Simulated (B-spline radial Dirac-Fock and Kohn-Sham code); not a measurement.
# Photoemission from Rn at 8080 eV, detector at θ = 90°, φ = 0°

System: atomic radon, configuration [Xe] 4f14 5d10 6s2 6p6. Calculated with an atomic code on a B-spline grid, using Dirac-Hartree-Slater photoionisation with a Latter tail; cross sections with all multipoles, angular parameters from the dipole term and its interference with E2. Thresholds are tabulated edges, those marked * orbital energies of the model. For linearly polarised light dσ/dΩ = σ/(4π) [1 + β P₂(cos θ) + (δ + γ cos²θ) sin θ cos φ], with θ from the polarisation vector and φ the angle between the beam and the projection of the electron momentum on the plane normal to the polarisation. The dipole factor is 1 + βP₂ and the non-dipole term is the rest of the bracket. Open shells are filled statistically over j.

```csv
subshell,threshold (eV),σ (kb),β,γ,δ,dipole factor,non-dipole term,dσ/dΩ (kb/sr)
3s,4482.0,6.90,1.87,0.33,-0.004,0.065,-0.004,0.0332
3p1/2,4159.0,9.93,1.58,0.01,-0.001,0.212,-0.001,0.166
3p3/2,3538.0,19.0,1.67,-0.01,0.022,0.167,+0.022,0.284
3d3/2,3022.0,14.8,1.31,0.73,0.126,0.347,+0.126,0.558
3d5/2,2892.0,19.3,1.23,0.82,0.129,0.387,+0.129,0.794
4s,1097.0,2.07,1.89,-0.07,-0.005,0.057,-0.005,0.00857
4p1/2,929.0,2.58,1.66,0.14,-0.007,0.168,-0.007,0.0332
4p3/2,768.0,4.62,1.76,0.20,0.019,0.121,+0.019,0.0516
4d3/2,567.0,3.00,1.36,0.99,0.105,0.318,+0.105,0.101
4d5/2,541.0,3.91,1.23,1.03,0.116,0.386,+0.116,0.156
4f5/2,238.0,0.519,0.84,1.42,0.332,0.578,+0.332,0.0376
4f7/2,238.0,0.632,0.81,1.42,0.343,0.595,+0.343,0.0471
5s,214.0,0.501,1.89,-0.11,-0.005,0.055,-0.005,0.00201
5p1/2,164.0,0.562,1.67,0.19,-0.007,0.163,-0.007,0.00697
5p3/2,127.0,0.973,1.77,0.25,0.019,0.114,+0.019,0.0103
5d3/2,55.86*,0.470,1.37,1.03,0.101,0.316,+0.101,0.0156
5d5/2,51.13*,0.601,1.22,1.06,0.114,0.389,+0.114,0.0241
6s,25.25*,0.0833,1.89,-0.12,-0.005,0.055,-0.005,0.000332
6p1/2,13.27*,0.0707,1.68,0.20,-0.007,0.162,-0.007,0.000872
6p3/2,9.27*,0.105,1.77,0.26,0.019,0.113,+0.019,0.00110
```
